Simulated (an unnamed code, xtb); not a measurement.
**Two isomers of C3H6B2F2O**

We compare a, `C=C(BOC)B(F)F`, a singlet, with b, `CBO/C=C\B(F)F`, a singlet. Both are isolated molecules in the gas phase, relaxed with B3LYP/def2-SVP; each stands in its lowest conformer found.

a (Å):

```xyz
14

C     0.7916    0.7451   -1.1002
C    -0.1316    0.0773   -0.3693
C    -0.9177   -3.6151    0.4626
B    -0.0424   -1.4853   -0.3336
B    -1.2076    0.9246    0.3765
F    -1.2151    2.2531    0.2944
F    -2.1610    0.3911    1.1220
O    -0.9295   -2.2045    0.3778
H     0.8003    1.8389   -1.1774
H     1.5799    0.2187   -1.6528
H     0.8348   -2.0590   -0.9531
H    -1.8796   -4.0085    0.0970
H    -0.8017   -3.9143    1.5166
H    -0.0976   -4.0534   -0.1310
```

b (Å):

```xyz
14

C    -0.8301    3.1796   -1.3929
C     1.6437    0.3380   -0.8076
C     2.0639   -0.7813   -1.4251
B     0.2634    2.3027   -0.7078
B     1.5698   -1.3179   -2.7858
F     0.6474   -0.7216   -3.5248
F     2.0783   -2.4437   -3.2768
O     0.7002    1.1598   -1.3249
H    -0.4479    4.2059   -1.5435
H    -1.6995    3.2905   -0.7194
H    -1.1741    2.7810   -2.3588
H     0.7586    2.5841    0.3642
H     2.0412    0.6616    0.1645
H     2.8314   -1.3480   -0.8897
```

Task: Which of the two would you expect CCSD(T)/def2-SVP + ΔMP2/def2-TZVPP electronic energies to favour?

Result: Structure b; the calculation gives E(b) − E(a) = −19.2 kJ/mol.

How the difference moves with the method:

```
                             level        geometry  E(b) − E(a) (kJ/mol)  departure from the last row (kJ/mol)  job, with rough time for the two
                          GFN2-xTB        GFN2-xTB                   −41.3                                 −22.0                      optimisation
                         HF/STO-3G        GFN2-xTB                   −27.2                                  −8.0               single point, 0.3 s
                r2SCAN-D4/def2-SVP        GFN2-xTB                   −33.5                                 −14.3               single point, 3.1 s
                    B3LYP/def2-SVP  B3LYP/def2-SVP                   −29.8                                 −10.5                optimisation, 99 s
                       HF/def2-SVP  B3LYP/def2-SVP                   −19.8                                  −0.6           part of the CCSD(T) run
                      MP2/def2-SVP  B3LYP/def2-SVP                   −23.1                                  −3.8           part of the CCSD(T) run
                  CCSD(T)/def2-SVP  B3LYP/def2-SVP                   −19.4                                  −0.2                      single point
CCSD(T)/def2-SVP + ΔMP2/def2-TZVPP  B3LYP/def2-SVP                   −19.2                                                      single point, 72 s
```

As drawn, both hold the same kinds of bond in the same numbers.

None of the levels shown reverses the order. The largest departure from CCSD(T)/def2-SVP + ΔMP2/def2-TZVPP is that of GFN2-xTB, 22.0 kJ/mol. A small imaginary or near-zero mode remains, so no thermal terms are given. The last row adds to CCSD(T) the change of the MP2 difference between the two basis sets, here +0.2 kJ/mol.

The correlated steps freeze 8 core orbitals. Run with the unnamed code, xtb 6.7.1; the last row on 4 threads of Arm Neoverse V2 on a shared host.
